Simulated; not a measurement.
All-electron atom: the einsteinium ion Es66+ in [Ar] 3d10 4s2 4p3 (the NIST ground configuration).

Method: scalar-relativistic Kohn-Sham, SCAN, spin-polarised, spherical densities, finite nucleus; open shells are filled with parallel spins first (spin-orbit coupling, left out, can overturn this in heavy ions); meta-GGA in the generalised Kohn-Sham scheme; Fermi nuclear charge, rms radius 5.85 fm (estimated from 0.836 A^(1/3) + 0.57 fm); computed with a radial shooting solver on a logarithmic mesh with Libxc functionals.

Energy parts (eV):
total: -814625.92
kinetic: 1010932.16
electron-nucleus: -1941882.01
Hartree: 126439.53
exchange-correlation: -10115.60

Orbitals (lengths in bohr, moments of r in powers of bohr; <r^-3> diverges for s and p1/2):
orbital  occ.  eigenvalue (eV)      <r>  <r^-3>       <r^4>      <r^2>
1s up       1        -143370.7  0.01220       -   1.312e-07  0.0002113
1s down     1        -143365.5  0.01220       -   1.312e-07  0.0002113
2s up       1        -31004.73  0.05105       -  0.00001714   0.003113
2s down     1        -31001.31  0.05105       -  0.00001713   0.003112
2p up       3        -25843.17  0.04861   65630  0.00001687   0.002902
2p down     3        -25838.11  0.04861   65620  0.00001687   0.002902
3s up       1        -10937.52   0.1301       -   0.0005630    0.01939
3s down     1        -10933.35   0.1301       -   0.0005622    0.01938
3p up       3        -9504.008   0.1351   17140   0.0006924    0.02117
3p down     3        -9499.022   0.1351   17130   0.0006901    0.02115
3d up       5        -8443.498   0.1228    1778   0.0005204    0.01751
3d down     5        -8437.449   0.1228    1778   0.0005186    0.01749
4s up       1        -5343.775   0.2581       -    0.007778    0.07497
4s down     1        -5312.825   0.2578       -    0.007763    0.07485
4p up       3        -4808.077   0.2717    6123    0.009785    0.08364

The highest occupied level is 4p up at -4808.1 eV. For comparison, the ionisation energy in NIST's Atomic Spectra Database is 4700 eV (theoretical). In exact Kohn-Sham theory the highest level is minus the ionisation energy, but local and semilocal functionals leave it too shallow, through self-interaction and a potential that decays too fast; potentials with the right tail come closer. Summed over all electrons, <r^2> = 0.7655 bohr^2, which gives a Langevin (diamagnetic) susceptibility term of -0.606 x 10^-6 cm^3/mol. The electron density at the nucleus is 1.256e+07 e/bohr^3 (large components only). The spin density at the nucleus is -11.8 e/bohr^3 (1s -174.8, 2s 119.3, 3s 338.4, 4s -294.7). Spin moment in Bohr magnetons: 3. The density falls to 0.001 e/bohr^3 at r = 0.70 bohr.

Empty levels of this run are not shown, since the potential may be unsettled where no density lies.

Cost: the run behind this took 0.35 s (wall time) on one thread (processor not recorded).
